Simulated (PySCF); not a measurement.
PySCF input file for C4H4, SMILES C12C3C1C23, r2SCAN/def2-TZVPD. Geometry: PBE0-D3(BJ)/def2-SVP.

```python
import numpy as np
from pyscf import gto, scf, dft, lo
from pyscf.data import radii
from pyscf.prop.polarizability import rks as pol

mol = gto.M(
    atom='''
    C    -0.52057788    0.52057788   -0.52057788
    C     0.52057788    0.52057788    0.52057788
    C     0.52057788   -0.52057788   -0.52057788
    C    -0.52057788   -0.52057788    0.52057788
    H    -1.14416292    1.14416292   -1.14416292
    H     1.14416292    1.14416292    1.14416292
    H     1.14416292   -1.14416292   -1.14416292
    H    -1.14416292   -1.14416293    1.14416292
    ''',
    basis='def2-TZVPD',
    charge=0,
    spin=0,
    symmetry=True,
    max_memory=1600,
    verbose=4,
)
mf = dft.RKS(mol, xc='r2scan').density_fit(auxbasis='def2-universal-jkfit')
mf.grids.level = 4
mf.conv_tol = 1e-10
mf.max_cycle = 100
mf.kernel()
mf.analyze()

# [left out here: the lines that compute and print the populations, bond orders and multipoles]
```

Output:

```
PySCF version 2.14.0

[INPUT] verbose = 4
[INPUT] num. atoms = 8
[INPUT] num. electrons = 28
[INPUT] charge = 0
[INPUT] spin (= nelec alpha-beta = 2S) = 0
[INPUT] symmetry True subgroup None
[INPUT] Mole.unit = angstrom
[INPUT] Symbol           X                Y                Z      unit          X                Y                Z       unit  Magmom
[INPUT]  1 C     -0.520577880000   0.520577880000  -0.520577880000 AA   -0.983749619707   0.983749619707  -0.983749619707 Bohr   0.0
[INPUT]  2 C      0.520577880000   0.520577880000   0.520577880000 AA    0.983749619707   0.983749619707   0.983749619707 Bohr   0.0
[INPUT]  3 C      0.520577880000  -0.520577880000  -0.520577880000 AA    0.983749619707  -0.983749619707  -0.983749619707 Bohr   0.0
[INPUT]  4 C     -0.520577880000  -0.520577880000   0.520577880000 AA   -0.983749619707  -0.983749619707   0.983749619707 Bohr   0.0
[INPUT]  5 H     -1.144162920000   1.144162920000  -1.144162920000 AA   -2.162154560683   2.162154560683  -2.162154560683 Bohr   0.0
[INPUT]  6 H      1.144162920000   1.144162920000   1.144162920000 AA    2.162154560683   2.162154560683   2.162154560683 Bohr   0.0
[INPUT]  7 H      1.144162920000  -1.144162920000  -1.144162920000 AA    2.162154560683  -2.162154560683  -2.162154560683 Bohr   0.0
[INPUT]  8 H     -1.144162920000  -1.144162930000   1.144162920000 AA   -2.162154560683  -2.162154579580   2.162154560683 Bohr   0.0

nuclear repulsion = 106.012779450897
point group symmetry = Td, use subgroup D2
symmetry origin: [ 0.00000000e+00 -6.74902182e-10  0.00000000e+00]
symmetry axis x: [ 1.00000000e+00 -3.64167117e-10 -3.64167501e-10]
symmetry axis y: [ 3.64167116e-10  1.00000000e+00 -3.64167116e-10]
symmetry axis z: [3.64167501e-10 3.64167116e-10 1.00000000e+00]
num. orbitals of irrep A = 46
num. orbitals of irrep B1 = 46
num. orbitals of irrep B2 = 46
num. orbitals of irrep B3 = 46
number of shells = 72
number of NR pGTOs = 252
number of NR cGTOs = 184
basis = def2-TZVPD
ecp = {}


[settings echo left out]
init E= -155.410328820195
HOMO (A) = -0.287641884000227  LUMO (B2) = 0.0208702300357899  gap/eV = 8.39504
cycle= 1 E= -154.565105397546  delta_E= 0.845  |g|= 0.388  |ddm|= 4.35
HOMO (A) = -0.12397342698808  LUMO (A) = 0.0526566962189392  gap/eV = 4.80635
cycle= 2 E= -154.518928542862  delta_E= 0.0462  |g|= 0.589  |ddm|= 1.81
HOMO (A) = -0.202176198996132  LUMO (A) = 0.0401680033649612  gap/eV = 6.59452
cycle= 3 E= -154.606757378994  delta_E= -0.0878  |g|= 0.0124  |ddm|= 0.727
HOMO (A) = -0.204719526969134  LUMO (A) = 0.0390765255914047  gap/eV = 6.63403
cycle= 4 E= -154.606785091604  delta_E= -2.77e-05  |g|= 0.00289  |ddm|= 0.0722
HOMO (A) = -0.204521373750391  LUMO (A) = 0.0391083941411594  gap/eV = 6.62950
cycle= 5 E= -154.606786649268  delta_E= -1.56e-06  |g|= 0.000384  |ddm|= 0.0223
HOMO (A) = -0.204635204492653  LUMO (A) = 0.0390786614911001  gap/eV = 6.63179
cycle= 6 E= -154.606786689174  delta_E= -3.99e-08  |g|= 2.55e-05  |ddm|= 0.00216
HOMO (A) = -0.204635770343131  LUMO (A) = 0.0390786136463781  gap/eV = 6.63181
cycle= 7 E= -154.606786689363  delta_E= -1.89e-10  |g|= 2.22e-06  |ddm|= 0.00014
HOMO (A) = -0.204635681990778  LUMO (A) = 0.0390788676163432  gap/eV = 6.63181
cycle= 8 E= -154.606786689366  delta_E= -2.56e-12  |g|= 7.76e-08  |ddm|= 2.42e-05
HOMO (A) = -0.204635670780493  LUMO (A) = 0.0390788648958278  gap/eV = 6.63181
Extra cycle  E= -154.606786689365  delta_E= 1.25e-12  |g|= 2.5e-08  |ddm|= 2.69e-06
converged SCF energy = -154.606786689365
**** SCF Summaries ****
Total Energy =                        -154.606786689364611
Nuclear Repulsion Energy =             106.012779450896659
One-electron Energy =                 -416.398914836933045
Two-electron Energy =                  155.779348696671775
Two-electron Coulomb Energy =          178.870680448548711
DFT Exchange-Correlation Energy =      -23.091331751876936
HOMO-LUMO gap [eV] =                     6.631810308973415
Wave-function symmetry = A
occupancy for each irrep:      A   B1   B2   B3
                               5    3    3    3
**** MO energy ****
MO #1 (A #1), energy= -10.0566245119709 occ= 2
MO #2 (B1 #1), energy= -10.0561675406762 occ= 2
MO #3 (B2 #1), energy= -10.0561675406762 occ= 2
MO #4 (B3 #1), energy= -10.0561675406762 occ= 2
MO #5 (A #2), energy= -0.964006095489879 occ= 2
MO #6 (B1 #2), energy= -0.561060800102602 occ= 2
MO #7 (B2 #2), energy= -0.561060800320622 occ= 2
MO #8 (B3 #2), energy= -0.561060800102602 occ= 2
MO #9 (A #3), energy= -0.499252063924068 occ= 2
MO #10 (B1 #3), energy= -0.365457467416302 occ= 2
MO #11 (B2 #3), energy= -0.365457467058409 occ= 2
MO #12 (B3 #3), energy= -0.365457467416302 occ= 2
MO #13 (A #4), energy= -0.20463567082548 occ= 2
MO #14 (A #5), energy= -0.204635670780493 occ= 2
MO #15 (A #6), energy= 0.0390788648958278 occ= 0
MO #16 (B1 #4), energy= 0.0433175329791844 occ= 0
MO #17 (B2 #4), energy= 0.0433175328544948 occ= 0
MO #18 (B3 #4), energy= 0.0433175329799198 occ= 0
[...]
pop of  0 C 3dyz          0.00191
pop of  0 C 3dz^2         0.00185
pop of  0 C 3dxz          0.00191
pop of  0 C 3dx2-y2       0.00185
pop of  0 C 4dxy          0.00037
pop of  0 C 4dyz          0.00037
pop of  0 C 4dz^2         0.00072
pop of  0 C 4dxz          0.00037
pop of  0 C 4dx2-y2       0.00072
pop of  0 C 5dxy          0.00035
pop of  0 C 5dyz          0.00035
pop of  0 C 5dz^2         0.00090
pop of  0 C 5dxz          0.00035
pop of  0 C 5dx2-y2       0.00090
pop of  0 C 4f-3          0.00045
pop of  0 C 4f-2          0.00115
pop of  0 C 4f-1          0.00035
pop of  0 C 4f+0          0.00060
pop of  0 C 4f+1          0.00035
pop of  0 C 4f+2          0.00020
pop of  0 C 4f+3          0.00045
pop of  1 C 1s            1.99991
pop of  1 C 2s            0.95743
pop of  1 C 3s            0.00272
pop of  1 C 4s            0.00085
pop of  1 C 5s            0.00036
pop of  1 C 6s            0.00027
pop of  1 C 2px           1.05463
pop of  1 C 2py           1.05463
pop of  1 C 2pz           1.05463
pop of  1 C 3px           0.00291
pop of  1 C 3py           0.00291
pop of  1 C 3pz           0.00291
pop of  1 C 4px           0.00031
pop of  1 C 4py           0.00031
pop of  1 C 4pz           0.00031
pop of  1 C 3dxy          0.00191
pop of  1 C 3dyz          0.00191
pop of  1 C 3dz^2         0.00185
pop of  1 C 3dxz          0.00191
pop of  1 C 3dx2-y2       0.00185
pop of  1 C 4dxy          0.00037
pop of  1 C 4dyz          0.00037
pop of  1 C 4dz^2         0.00072
pop of  1 C 4dxz          0.00037
pop of  1 C 4dx2-y2       0.00072
pop of  1 C 5dxy          0.00035
pop of  1 C 5dyz          0.00035
pop of  1 C 5dz^2         0.00090
pop of  1 C 5dxz          0.00035
pop of  1 C 5dx2-y2       0.00090
pop of  1 C 4f-3          0.00045
pop of  1 C 4f-2          0.00115
pop of  1 C 4f-1          0.00035
pop of  1 C 4f+0          0.00060
pop of  1 C 4f+1          0.00035
pop of  1 C 4f+2          0.00020
pop of  1 C 4f+3          0.00045
pop of  2 C 1s            1.99991
pop of  2 C 2s            0.95743
pop of  2 C 3s            0.00272
pop of  2 C 4s            0.00085
pop of  2 C 5s            0.00036
pop of  2 C 6s            0.00027
pop of  2 C 2px           1.05463
pop of  2 C 2py           1.05463
pop of  2 C 2pz           1.05463
pop of  2 C 3px           0.00291
pop of  2 C 3py           0.00291
pop of  2 C 3pz           0.00291
pop of  2 C 4px           0.00031
pop of  2 C 4py           0.00031
pop of  2 C 4pz           0.00031
pop of  2 C 3dxy          0.00191
pop of  2 C 3dyz          0.00191
pop of  2 C 3dz^2         0.00185
pop of  2 C 3dxz          0.00191
pop of  2 C 3dx2-y2       0.00185
pop of  2 C 4dxy          0.00037
pop of  2 C 4dyz          0.00037
pop of  2 C 4dz^2         0.00072
pop of  2 C 4dxz          0.00037
pop of  2 C 4dx2-y2       0.00072
pop of  2 C 5dxy          0.00035
pop of  2 C 5dyz          0.00035
pop of  2 C 5dz^2         0.00090
pop of  2 C 5dxz          0.00035
pop of  2 C 5dx2-y2       0.00090
pop of  2 C 4f-3          0.00045
pop of  2 C 4f-2          0.00115
pop of  2 C 4f-1          0.00035
pop of  2 C 4f+0          0.00060
pop of  2 C 4f+1          0.00035
pop of  2 C 4f+2          0.00020
pop of  2 C 4f+3          0.00045
pop of  3 C 1s            1.99991
pop of  3 C 2s            0.95743
pop of  3 C 3s            0.00272
pop of  3 C 4s            0.00085
pop of  3 C 5s            0.00036
pop of  3 C 6s            0.00027
pop of  3 C 2px           1.05463
pop of  3 C 2py           1.05463
pop of  3 C 2pz           1.05463
pop of  3 C 3px           0.00291
pop of  3 C 3py           0.00291
pop of  3 C 3pz           0.00291
pop of  3 C 4px           0.00031
pop of  3 C 4py           0.00031
pop of  3 C 4pz           0.00031
pop of  3 C 3dxy          0.00191
pop of  3 C 3dyz          0.00191
pop of  3 C 3dz^2         0.00185
pop of  3 C 3dxz          0.00191
pop of  3 C 3dx2-y2       0.00185
pop of  3 C 4dxy          0.00037
pop of  3 C 4dyz          0.00037
pop of  3 C 4dz^2         0.00072
pop of  3 C 4dxz          0.00037
pop of  3 C 4dx2-y2       0.00072
pop of  3 C 5dxy          0.00035
pop of  3 C 5dyz          0.00035
pop of  3 C 5dz^2         0.00090
pop of  3 C 5dxz          0.00035
pop of  3 C 5dx2-y2       0.00090
pop of  3 C 4f-3          0.00045
pop of  3 C 4f-2          0.00115
pop of  3 C 4f-1          0.00035
pop of  3 C 4f+0          0.00060
pop of  3 C 4f+1          0.00035
pop of  3 C 4f+2          0.00020
pop of  3 C 4f+3          0.00045
pop of  4 H 1s            0.83382
pop of  4 H 2s            0.00473
pop of  4 H 3s            0.00292
pop of  4 H 2px           0.00098
pop of  4 H 2py           0.00098
pop of  4 H 2pz           0.00098
pop of  4 H 3px           0.00072
pop of  4 H 3py           0.00072
pop of  4 H 3pz           0.00072
pop of  5 H 1s            0.83382
pop of  5 H 2s            0.00473
pop of  5 H 3s            0.00292
pop of  5 H 2px           0.00098
pop of  5 H 2py           0.00098
pop of  5 H 2pz           0.00098
pop of  5 H 3px           0.00072
pop of  5 H 3py           0.00072
pop of  5 H 3pz           0.00072
pop of  6 H 1s            0.83382
pop of  6 H 2s            0.00473
pop of  6 H 3s            0.00292
pop of  6 H 2px           0.00098
pop of  6 H 2py           0.00098
pop of  6 H 2pz           0.00098
pop of  6 H 3px           0.00072
pop of  6 H 3py           0.00072
pop of  6 H 3pz           0.00072
pop of  7 H 1s            0.83382
pop of  7 H 2s            0.00473
pop of  7 H 3s            0.00292
pop of  7 H 2px           0.00098
pop of  7 H 2py           0.00098
pop of  7 H 2pz           0.00098
pop of  7 H 3px           0.00072
pop of  7 H 3py           0.00072
pop of  7 H 3pz           0.00072
 [note: PySCF takes these on meta-Lowdin orbitals]
 ** Mulliken atomic charges  **
charge of    0C =     -0.15344
charge of    1C =     -0.15344
charge of    2C =     -0.15344
charge of    3C =     -0.15344
charge of    4H =      0.15344
charge of    5H =      0.15344
charge of    6H =      0.15344
charge of    7H =      0.15344
Dipole moment(X, Y, Z, Debye): -0.00000, -0.00000,  0.00000
Mulliken charges [-0.3305 -0.3305 -0.3305 -0.3305  0.3305  0.3305  0.3305  0.3305] spin [0. 0. 0. 0. 0. 0. 0. 0.]
lowdin charges [-0.1283 -0.1283 -0.1283 -0.1283  0.1283  0.1283  0.1283  0.1283] spin [0. 0. 0. 0. 0. 0. 0. 0.]
meta_lowdin charges [-0.1534 -0.1534 -0.1534 -0.1534  0.1534  0.1534  0.1534  0.1534] spin [0. 0. 0. 0. 0. 0. 0. 0.]
IAO charges [-0.185 -0.185 -0.185 -0.185  0.185  0.185  0.185  0.185] spin [0. 0. 0. 0. 0. 0. 0. 0.]
bond order C1-C2: Mayer 1.087, Wiberg (Lowdin) 1.385
bond order C1-C3: Mayer 1.087, Wiberg (Lowdin) 1.385
bond order C2-C3: Mayer 1.087, Wiberg (Lowdin) 1.385
bond order C1-C4: Mayer 1.087, Wiberg (Lowdin) 1.385
bond order C2-C4: Mayer 1.087, Wiberg (Lowdin) 1.385
bond order C3-C4: Mayer 1.087, Wiberg (Lowdin) 1.385
bond order C1-H5: Mayer 0.786, Wiberg (Lowdin) 0.806
bond order C2-H5: Mayer -0.011, Wiberg (Lowdin) 0.130
bond order C3-H5: Mayer -0.011, Wiberg (Lowdin) 0.130
bond order C4-H5: Mayer -0.011, Wiberg (Lowdin) 0.130
bond order C1-H6: Mayer -0.011, Wiberg (Lowdin) 0.130
bond order C2-H6: Mayer 0.786, Wiberg (Lowdin) 0.806
bond order C3-H6: Mayer -0.011, Wiberg (Lowdin) 0.130
bond order C4-H6: Mayer -0.011, Wiberg (Lowdin) 0.130
bond order C1-H7: Mayer -0.011, Wiberg (Lowdin) 0.130
bond order C2-H7: Mayer -0.011, Wiberg (Lowdin) 0.130
bond order C3-H7: Mayer 0.786, Wiberg (Lowdin) 0.806
bond order C4-H7: Mayer -0.011, Wiberg (Lowdin) 0.130
bond order C1-H8: Mayer -0.011, Wiberg (Lowdin) 0.130
bond order C2-H8: Mayer -0.011, Wiberg (Lowdin) 0.130
bond order C3-H8: Mayer -0.011, Wiberg (Lowdin) 0.130
bond order C4-H8: Mayer 0.786, Wiberg (Lowdin) 0.806
dipole / D [-0. -0.  0.] traceless quadrupole (Buckingham) / D A [[-0.  0. -0.]
 [ 0.  0. -0.]
 [-0. -0. -0.]]
ESP charges [-0.2014 -0.2014 -0.2014 -0.2014  0.2014  0.2014  0.2014  0.2014]
Isotropic polarizability 41.3661775277
Polarizability anisotropy 1.5493846207e-08
```

The calculation finished and met its thresholds.

Cost: very roughly 80 core-seconds.
